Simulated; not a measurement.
Ac52+, configuration [Kr] 4d1.

All-electron calculation, Dirac Kohn-Sham, PBE, spin-unpolarised, spherical densities, point nucleus; open shells are shared between the two j in proportion to 2j + 1. Program: a radial shooting solver on a logarithmic mesh with Libxc functionals.

Energy parts (eV):
| part | energy |
|---|---|
| total | -646962.61 |
| kinetic | 791335.23 |
| electron-nucleus | -1552924.06 |
| Hartree | 123839.94 |
| exchange-correlation | -9213.73 |

Orbitals (lengths in bohr, moments of r in powers of bohr; <r^-3> diverges for s and p1/2; r(90%) holds 90 % of the orbital's charge):
orbital,occ.,eigenvalue (eV),<1/r>,r(90%),<r^-3>,<r^4>,small-component weight
1s1/2,2,-109665.6,116.0,0.0264,-,2.328e-07,1.18e-01
2s1/2,2,-22478.25,29.14,0.0937,-,0.00003198,2.77e-02
2p1/2,2,-21753.90,29.03,0.0814,-,0.00001849,2.78e-02
2p3/2,4,-18497.91,21.95,0.0944,31390,0.00003310,2.38e-02
3s1/2,2,-7575.691,10.78,0.225,-,0.001078,9.71e-03
3p1/2,2,-7257.009,10.67,0.216,-,0.0009147,9.63e-03
3p3/2,4,-6489.521,8.814,0.239,7963,0.001371,8.52e-03
3d3/2,4,-5995.441,8.695,0.214,1412,0.0008575,8.36e-03
3d5/2,6,-5835.447,8.308,0.220,1109,0.0009631,8.07e-03
4s1/2,2,-3557.825,5.130,0.435,-,0.01570,4.27e-03
4p1/2,2,-3416.896,5.047,0.433,-,0.01524,4.19e-03
4p3/2,4,-3163.064,4.407,0.466,2729,0.02054,3.83e-03
4d3/2,0.4,-2948.494,4.289,0.456,481.4,0.01839,3.67e-03
4d5/2,0.6,-2895.491,4.155,0.465,373.4,0.01987,3.58e-03

The highest occupied level is 4d5/2 at -2895.5 eV. The density falls to 0.001 e/bohr^3 at r = 0.85 bohr. Summed over all electrons, <r^2> = 1.503 bohr^2, which gives a Langevin (diamagnetic) susceptibility term of -1.19 x 10^-6 cm^3/mol.

Time and hardware: the run behind this took 0.15 s (wall time) on one thread (processor not recorded).
